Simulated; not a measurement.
Consider the cleavage of the B–Si bond: `F[Si](F)(F)B(Cl)Cl` + `CCO` → `CCOB(Cl)Cl` + `F[SiH](F)F`.

Calculated with an electronic-structure code (gas phase, PBE0-D4/def2-TZVP geometries, no zero-point term in ΔE). CCSD(T)/CBS adds triple-zeta CCSD(T) − MP2 to the extrapolated MP2 energy (def2 sets, frozen cores). DFT in def2-TZVPP. HSE06 is defined as in plane-wave codes. Each species was taken in one conformer, which may not be the lowest.

Question: Is it downhill or uphill in electronic energy at CCSD(T)/CBS, and by how much? (Estimate.)

Answer: Computed: Downhill: ΔE = -39.8 kcal/mol.

Question: What do these levels give: r2SCAN0-D4, PBE, r2SCANh, HSE06, MP2/def2-TZVPP, CCSD/def2-TZVPP? (Best estimate.)

Answer: the program gave: r2SCAN0-D4 -40.1, PBE -35.5, r2SCANh -39.6, HSE06 -37.3, MP2/def2-TZVPP -42.1, CCSD/def2-TZVPP -40.5 kcal/mol.

Largest T1 diagnostic among the species: 0.013.

Leaving LDA and LC-ωPBE aside and taking each functional with its dispersion term where it has one, the values, not all of them listed here, spread over 6.0 kcal/mol, from BHLYP-D4 to revPBE-D4. LDA lies −3.3 kcal/mol from PBE without D4. From PBE to PBE0 (25 % exact exchange), in def2-TZVPP and without D4, ΔE moves by −1.8 kcal/mol.

Wall-clock times of runs on species here (5 to 11 atoms): revPBE-D4/def2-TZVPP single point (4 runs), 1.1 to 11 s each on 2 to 4 threads; CCSD(T)/def2-TZVPP single point (4 runs), 25 s to 4.1 min each on 2 to 4 threads, plus one NVIDIA H100 GPU for one of the runs. The processor wasn't recorded. Some GPUs were shared, so the times are rough. The program was a development build.
